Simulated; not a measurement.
Results of a calculation; reference values are marked as such.
Coulomb parameter of the 5f shell of the berkelium ion Bk2+ in the model configuration [Rn] 5f7 6d2, as a second difference U = [E(n + 0.5) + E(n - 0.5) - 2 E(n)] / (0.5)^2 with all orbitals relaxed. "Bare": the charge of the atom changes with n. "Screened": the 6d shell takes up the change at fixed total charge, which measures U(5f,5f) + U(6d,6d) - 2 U(5f,6d). Level of theory: scalar-relativistic Kohn-Sham, BLYP, spin-unpolarised, spherical densities, finite nucleus; Fermi nuclear charge, rms radius 5.82 fm (estimated from 0.836 A^(1/3) + 0.57 fm) (a radial shooting solver on a logarithmic mesh with Libxc functionals).

start: configuration [Rn] 5f7 6d2; E - E(n) (eV) 0.000
bare +0.5: configuration [Rn] 5f7.5 6d2; E - E(n) (eV) -11.135
bare -0.5: configuration [Rn] 5f6.5 6d2; E - E(n) (eV) 14.633
screened +0.5: configuration [Rn] 5f7.5 6d1.5; E - E(n) (eV) -4.538
screened -0.5: configuration [Rn] 5f6.5 6d2.5; E - E(n) (eV) 5.288

U(bare) = 13.995 eV, U(screened by 6d) = 2.997 eV, against the Slater integral F0(5f,5f) = 21.844 eV with frozen orbitals.

Run times: 5 timed runs behind this needed 0.14 to 0.15 s of wall time each (median 0.14 s), on one thread (processor not recorded).
